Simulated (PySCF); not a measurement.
Several orderings of computed values.

Species are written as SMILES; each is one conformer at its optimised geometry, gas phase, non-relativistic unless stated; the electronic structure was computed with PySCF and density fitting.

Dipoles, sizes and rotational constants follow the conformer. The torsions of the flexible species, by atom-mapped SMILES:
- `[SiH3:1][NH:2][c:3]1[cH:4][n:5][s:6][cH:7]1`: Si1–N2–C3–C4 0°
- `[CH3:1][Si:2]([CH3:3])([CH3:4])[Si:5]([CH3:6])([CH3:7])[CH3:8]`: C1–Si2–Si5–C6 179°
- `[Cl:1][B:2]([Cl:3])[c:4]1[cH:5][cH:6][c:7]([Cl:8])[cH:9][cH:10]1`: Cl1–B2–C4–C5 0°
- `[OH:1][SiH2:2][NH:3][SiH3:4]`: O1–Si2–N3–Si4 -110°, H–O1–Si2–N3 61°
- `[CH:1]#[C:2][C+:3]([CH3:4])[CH2:5][CH2:6][F:7]`: C2–C3–C5–C6 91°, C3–C5–C6–F7 60°
- `[CH3:1][O:2][CH:3]([O:4][CH3:5])[O:6][CH3:7]`: C1–O2–C3–O4 -69°, O2–C3–O4–C5 -64°, O2–C3–O6–C7 -62°

The conformers of `O=S1(=O)C=C[C@@H](N[SiH3])C1` aren't listed.

(1) Rank by lowest singlet excitation, highest first (TDDFT CAM-B3LYP/def2-SVPD at PBE0-D3(BJ)/def2-SVP geometries).
A. `[SiH3]Nc1csnc1`
B. `C[Si](C)(C)[Si](C)(C)C`
C. `[C-]#[N+][ZnH]`
D. `O=S1(=O)C=C[C@@H](N[SiH3])C1`

(2) By how much do the two ends of that ranking differ?

(3) Rank by electronic spatial extent ⟨r²⟩ about the centre of nuclear charge, highest first (CAM-B3LYP/def2-SVPD at PBE0-D3(BJ)/def2-SVP geometries).
A. `O[SiH2]N[SiH3]`
B. `[SiH3]Nc1cnsc1`
C. `C[Si](C)(C)[Si](C)(C)C`
D. `ClB(Cl)C1=CC=C(Cl)C=C1`

(4) Rank by static isotropic polarisability, highest first (CAM-B3LYP/def2-SVPD at PBE0-D3(BJ)/def2-SVP geometries).
A. `C[Si](C)(C)[Si](C)(C)C`
B. `[SiH3]Nc1cnsc1`
C. `O[SiH2]N[SiH3]`
D. `[C-]#[N+][ZnH]`

(5) Rank by vertical ionisation energy, lowest first (ΔSCF CAM-B3LYP/def2-SVPD at PBE0-D3(BJ)/def2-SVP geometries).
A. `O[SiH2]N[SiH3]`
B. `[C-]#[N+][ZnH]`
C. `O=S1(=O)C=C[C@@H](N[SiH3])C1`
D. `C[Si](C)(C)[Si](C)(C)C`

(6) By how much do the two ends of that ranking differ?

(7) Rank by HOMO energy, highest first (CAM-B3LYP/def2-SVPD at PBE0-D3(BJ)/def2-SVP geometries).
A. `O[SiH2]N[SiH3]`
B. `O=S1(=O)C=C[C@@H](N[SiH3])C1`
C. `[SiH3]Nc1cnsc1`
D. `C[Si]([Si](C)(C)C)(C)C`
E. `[C-]#[N+][ZnH]`

(8) Give the two extremes of that set in hartree.

(9) Rank by smallest rotational constant, highest first (PBE0-D3(BJ)/def2-SVP).
A. `C[Si]([Si](C)(C)C)(C)C`
B. `C[C+](C#C)CCF`
C. `[SiH3]Nc1cnsc1`
D. `O[SiH2]N[SiH3]`
E. `[C-]#[N+][ZnH]`
F. `ClB(Cl)c1ccc(Cl)cc1`
G. `COC(OC)OC`

(10) By how much do the two ends of that ranking differ?

Results:

(1) B (6.68 eV), C (6.56 eV), D (5.52 eV), A (4.78 eV).

(2) By 1.90 eV, between `C[Si](C)(C)[Si](C)(C)C` and `[SiH3]Nc1cnsc1`.

(3) D (3034 bohr²), C (1739 bohr²), B (1312 bohr²), A (691 bohr²).

(4) A (128.9 au), B (94.5 au), C (65.4 au), D (37.8 au).

(5) D (8.66 eV), C (9.54 eV), A (9.90 eV), B (11.01 eV).

(6) By 2.35 eV, between `[C-]#[N+][ZnH]` and `C[Si](C)(C)[Si](C)(C)C`.

(7) C (-7.50 eV), D (-8.13 eV), B (-8.92 eV), A (-9.13 eV), E (-9.84 eV).

(8) `[C-]#[N+][ZnH]`: -0.362 Eh; `[SiH3]Nc1cnsc1`: -0.276 Eh.

(9) E (4.263 GHz), D (1.832 GHz), G (1.588 GHz), B (1.450 GHz), A (0.911 GHz), C (0.833 GHz), F (0.314 GHz).

(10) By 3.949 GHz, between `[C-]#[N+][ZnH]` and `ClB(Cl)c1ccc(Cl)cc1`.

Wall times with 4 to 26 atoms in the input: PBE0-D3(BJ)/def2-SVP geometry optimisation (7 runs), 6.8 s to 4.3 min each; TDDFT CAM-B3LYP/def2-SVPD (6 runs), 11 s to 15 min each. They ran on one thread of Arm Neoverse V1 (where recorded). The times give a sense of scale, and aren't a controlled comparison. Some hosts were shared with other jobs, which can slow a run.
